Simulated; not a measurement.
Results of a calculation; reference values are marked as such.
The mean radii <r> (bohr) of the occupied orbitals of an atom or ion are listed with their occupations. Level of theory: Dirac Kohn-Sham, RPBE, spin-unpolarised, spherical densities, finite nucleus; Fermi nuclear charge, rms radius of each element as measured or else 0.836 A^(1/3) + 0.57 fm (a radial shooting solver on a logarithmic mesh with Libxc functionals).

orbital  occ.       <r>
1s1/2       2  0.009997
2s1/2       2   0.04099
2p1/2       2   0.03187
2p3/2       4   0.04508
3s1/2       2    0.1085
3p1/2       2    0.1003
3p3/2       4    0.1239
3d3/2       4    0.1056
3d5/2       6    0.1120
4s1/2       2    0.2330
4p1/2       2    0.2284
4p3/2       4    0.2715
4d3/2       4    0.2630
4d5/2       6    0.2745
4f5/2       6    0.2539
4f7/2       8    0.2593
5s1/2       2    0.4623
5p1/2       2    0.4700
5p3/2       4    0.5552
5d3/2       4    0.5888
5d5/2       6    0.6146
6s1/2       2    0.9542
6p1/2       2     1.022
5f5/2       6    0.7231
5f7/2       8    0.7408
6p3/2       4     1.262
6d3/2       4     1.695
7s1/2       1     2.426
6d5/2       5     1.832
7d3/2       1     10.14

Name the element and its charge. Open shells, if any, fill j = l - 1/2 first.

Answer. Z = 111, roentgenium, charge 0: Rg in [Rn] 5f14 6d9 7s1 7d1. The 1s radius gives Z: for a bare nucleus <r> = (2 gamma + 1)/(2Z) with gamma = sqrt(1 - (Z/c)^2), 0.009788 bohr for Z = 111, and screening makes it slightly larger (0.009997 here). The occupations add up to 111, and the charge is Z minus that.

The calculation behind this needed 0.36 s (wall time) on one thread (processor not recorded).
